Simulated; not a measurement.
All-electron atom: the neptunium ion Np2+ in [Rn] 5f5. Calculated with a radial shooting solver on a logarithmic mesh with Libxc functionals: scalar-relativistic Kohn-Sham, BLYP, spin-polarised, spherical densities, finite nucleus; open shells are filled with parallel spins first (spin-orbit coupling, left out, can overturn this in heavy ions); Fermi nuclear charge, rms radius 5.7436 fm.

Normalised radial functions P(r) = r R(r), r in bohr:

r,5f down
0.001129,0.0000
0.001518,0.0000
0.002041,0.0000
0.002745,0.0000
0.00369,0.0000
0.004922,0.0000
0.006617,0.0000
0.008897,0.0001
0.01196,0.0002
0.01608,0.0007
0.02162,0.0018
0.02907,0.0049
0.03877,0.0124
0.05213,0.0302
0.07008,0.0678
0.09422,0.1370
0.1267,0.2425
0.1703,0.3604
0.229,0.4216
0.3054,0.3361
0.4106,0.0530
0.5521,-0.3554
0.7422,-0.7110
0.9979,-0.8570
1.342,-0.7870
1.804,-0.6014
2.406,-0.4024
3.235,-0.2317
4.349,-0.1097
5.847,-0.0376

5f down (empty): eigenvalue -12.596 eV, 1 radial node at r = 0.428 bohr, <r> = 1.51 bohr, 90 % of the charge inside 2.55 bohr.

Run time: the run behind this took 0.37 s of wall time on one thread (processor not recorded).
